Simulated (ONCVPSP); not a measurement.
## PBE ONCV dataset for protactinium (Pa), scalar-relativistic all-electron reference.

- Element: Pa
- Generator: ONCVPSP 4.0.1
- Type: optimised norm-conserving Vanderbilt (ONCV)
- Functional: PBE
- Relativity: scalar-relativistic
- Frozen core: [Xe] 4f14 5d10
- Valence charge: 13
- Reference configuration: 5f2 6s2 6p6 6d1 7s2
- Partial waves: 6s+7s: rc 2.90 bohr, ncon 4, nbas 7, qcut 4.7 1/bohr, 2 projectors; 6p: rc 3.10 bohr, ncon 4, nbas 8, qcut 5.4 1/bohr, 2 projectors, debl 0.6 Ha; 6d: rc 4.00 bohr, ncon 4, nbas 9, qcut 3.6 1/bohr, 2 projectors, debl 1.8 Ha; 5f: rc 1.80 bohr, ncon 3, nbas 8, qcut 11.3 1/bohr, local
- Local potential: the f channel
- Core correction: polynomial model core, fcfact 0.7

In the p channel the program set the typed energies aside and used -0.823, 0.250 Ha.

All-electron outer shells of the reference configuration (PBE, scalar-relativistic, ld1.x):

```
shell  level (eV)  outermost node (bohr)  outermost maximum (bohr)
   5d      -93.11                   0.43                      0.82
   6s      -45.67                   0.80                      1.39
   6p      -22.40                   0.91                      1.65
   7s       -4.16                   1.79                      3.54
   6d       -2.37                   1.10                      2.46
   5f       -2.35                   0.45                      1.11
```

Problem. Estimate the cutoffs (Ha) at which the residual kinetic energy of the hardest occupied pseudo-wave falls to 1 and 0.1 mHa per electron.

Solution. 40 Ha and 46 Ha.

Problem. Does the potential have ghost states?

Solution. Ghosts flagged at negative energy: s at -135.1 eV, p at -25.3 eV; GHOST(+) flagged for d at 102.8 eV. A true bound ghost makes a file unfit for plane-wave use.

Problem. Which valence shell sets the plane-wave cutoff?

Solution. 5f: 40 Ha for 1 mHa per electron, against 6 Ha for 7s.

Its largest configuration-test error is -35 meV (5f2 6s2 6p6 6d1 7s0). 1 of 4 tests not solved or not reliable.

The ONCVPSP run behind this took 6.2 s of wall time on one thread (processor not recorded).
